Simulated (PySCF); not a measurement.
Two species compared at the same levels of theory.

First species: C6H13NOSi.
Atom-mapped SMILES: `[CH3:1][NH:2][C:3](=[O:4])[C@@H:5]([CH3:6])/[CH:7]=[CH:8]/[SiH3:9]` (hydrogens: H10, H11, H12 on C1; H13 on N2; H14 on C5; H15, H16, H17 on C6; H18 on C7; H19 on C8; H20, H21, H22 on Si9)

Structure used (GFN2-xTB), in Å, numbered top down from 1:
```xyz
22
C6H13NOSi angstrom
C     -2.314    1.998   -0.946
N     -1.408    1.134   -0.231
C     -1.583   -0.204   -0.156
O     -2.517   -0.783   -0.663
C     -0.484   -0.907    0.658
C     -0.749   -2.411    0.688
C      0.854   -0.602    0.058
C      1.769    0.200    0.592
Si     3.445    0.589   -0.160
H     -2.745    2.745   -0.277
H     -3.109    1.371   -1.346
H     -1.804    2.504   -1.768
H     -0.581    1.544    0.172
H     -0.531   -0.503    1.677
H     -1.727   -2.607    1.122
H     -0.746   -2.810   -0.323
H      0.013   -2.918    1.275
H      1.047   -1.090   -0.889
H      1.542    0.662    1.549
H      3.593   -0.113   -1.434
H      4.497    0.180    0.775
H      3.528    2.039   -0.373
```

Second species: C6H13NOSi.
SMILES: `O(C1CC1)[C@H]([SiH2]C)/C=N/[H]`

Levels: PBE0/pcSseg-1 for dipole moment, HOMO energy, LUMO energy and HOMO–LUMO gap; GFN2-xTB for rotational constant A and rotational constant C. Geometries: GFN2-xTB. All species are isolated and taken at one optimised geometry, non-relativistic unless stated. Electronic properties by PySCF.

The conformers computed, where there is a choice (atom-mapped SMILES and torsion angles):
- `[CH3:1][NH:2][C:3](=[O:4])[C@@H:5]([CH3:6])/[CH:7]=[CH:8]/[SiH3:9]`: C1–N2–C3–O4 -1°, N2–C3–C5–C6 180°, C3–C5–C7–C8 108°
- `[H]/[N:5]=[CH:4]/[C@@H:3]([SiH2:2][CH3:1])[O:6][CH:7]1[CH2:8][CH2:9]1`: C1–Si2–C3–C4 -173°, Si2–C3–C4–N5 90°, Si2–C3–O6–C7 -160°, C3–O6–C7–C8 152°

```csv
property,column X,column Y
dipole moment,2.93 D,1.14 D
HOMO energy,-7.13 eV,-7.18 eV
LUMO energy,-0.53 eV,-0.25 eV
HOMO–LUMO gap,6.60 eV,6.93 eV
rotational constant A,1.923 GHz,1.554 GHz
rotational constant C,0.545 GHz,0.682 GHz
```

(1) Which column belongs to which species?

(2) How does each property change from the first species to the second?

## Answers

(1) Column X is the first species and column Y the second. The first has 22 atoms and 78 electrons, the second 22 and 78.

(2) dipole moment -1.79 D; HOMO energy -0.05 eV; LUMO energy +0.28 eV; HOMO–LUMO gap +0.33 eV; rotational constant A -0.369 GHz; rotational constant C +0.137 GHz.

On the first: The dipole matches unit charges of opposite sign 0.61 Å apart (1 e·Å = 4.8032 D).

On the second: The dipole equals about 3.8 × 10⁻³⁰ C·m (1 D = 3.33564 × 10⁻³⁰ C·m).

Of two timed runs behind this (PBE0/pcSseg-1 NMR shielding; inputs of 22 atoms), the shorter took 87 s of wall time and the longer 91 s, on one thread of Arm Neoverse N1. The hosts were shared with other jobs, which can slow a run.
